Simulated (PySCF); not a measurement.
C8H10 (charge +1 and doublet state).
Cartesian coordinates in Å at the GFN2-xTB level; atoms count from 1:
```xyz
18
C8H10 angstrom
C     -3.1176    1.5137    0.1115
C     -2.6744    0.2573    0.0624
C     -1.2848   -0.0905   -0.3448
C     -0.7803   -1.3941    0.0973
C      0.5438   -1.7217    0.1931
C      1.5930   -0.8680   -0.0931
C      2.5630   -0.1644   -0.3281
C      3.6892    0.6542   -0.5982
H     -2.5013    2.3521   -0.1714
H     -4.1098    1.7449    0.4589
H     -3.3280   -0.5653    0.3184
H     -0.5772    0.7185   -0.1339
H     -1.3180   -0.1433   -1.4507
H     -1.5121   -2.1502    0.3508
H      0.8233   -2.7155    0.5234
H      4.0093    0.4899   -1.6320
H      3.4491    1.7114   -0.4822
H      4.5240    0.3775    0.0481
```

The hyperfine couplings belong to this conformer and change with its torsions.

The species is `[CH2+][CH]C/C=C\C#CC` [radical] (charge +1).

Computed with PySCF, UKS B3LYP, pcH-1 on C H, non-relativistic, mean-field spin-orbit, GIAO. Isolated species at its GFN2-xTB geometry (one conformer only). GFN2-xTB frequencies show an imaginary mode (30i cm⁻¹), so this geometry is no minimum at that level. Couplings are sensitive to structure, and on GFN2-xTB geometries they can be far from those on DFT ones, by a factor of two or more for some ions and for spin on atoms past the first row. No stability test was run, so a lower SCF solution isn't excluded.

What is the g tensor, term by term?

```tsv
Δg (ppm)	1	2	3
relativistic mass correction	-140	-140	-140
gauge correction	-1	29	24
orbital Zeeman/spin–orbit	9	743	2484
total	-132	632	2368
```

So g = 2.00219, 2.00295, 2.00469 and g_iso = 2.00328; the tensor is rhombic: the two nearest values differ by 31 % of g3 − g1. Axes: g2 points within 11° of the C3–C4 bond and g3 points within 10° of the C6–C7 bond.

What are the electron Larmor frequencies g μB B/h along the three axes at 350 mT?

9.8081, 9.8118, 9.8203 GHz for g1, g2 and g3, a range of 12.3 MHz.

Average each term over the three axes. Which is largest in size?

The orbital-Zeeman/spin–orbit term 1079, the mass correction -140 and the gauge correction 17 ppm, for a total of 956 ppm. The orbital-Zeeman/spin–orbit term is the largest in size. The mass correction is the same along every axis, so the anisotropy comes from the other two: their spans along these axes are 30 (gauge) and 2476 ppm (orbital Zeeman/spin–orbit).

In a frozen sample, at which fields do the three g values resonate at 9.5, 34, 94 and 263 GHz (hyperfine left aside), and which band first spreads them over more than twice a line width of 0.5 mT?

| band | GHz | B(g3) mT | B(g2) mT | B(g1) mT | spread mT |
| --- | --- | --- | --- | --- | --- |
| X | 9.5 | 338.58 | 338.88 | 339.01 | 0.42 |
| Q | 34.0 | 1211.77 | 1212.82 | 1213.28 | 1.51 |
| W | 94.0 | 3350.19 | 3353.10 | 3354.38 | 4.18 |
| J | 263.0 | 9373.41 | 9381.53 | 9385.12 | 11.71 |

The spread grows in proportion to the frequency. Q band is the first where it exceeds 1.0 mT.

The Mulliken spin populations are largest on C7 (+0.30), C4 (+0.30), C5 (+0.14) and C1 (+0.11).

The HOMO–LUMO gaps are 4.90 eV among the α and 1.38 eV among the β orbitals.

The SMILES draws the unpaired electron on C2; the largest computed Mulliken spin population is on C7 (0.30 against 0.06).

Time and hardware: the PySCF run behind this (18 atoms in its input) took 73 s of wall time on one thread of Arm Neoverse V2, with a peak memory of 1 GiB. The host was shared, so the time is rough.
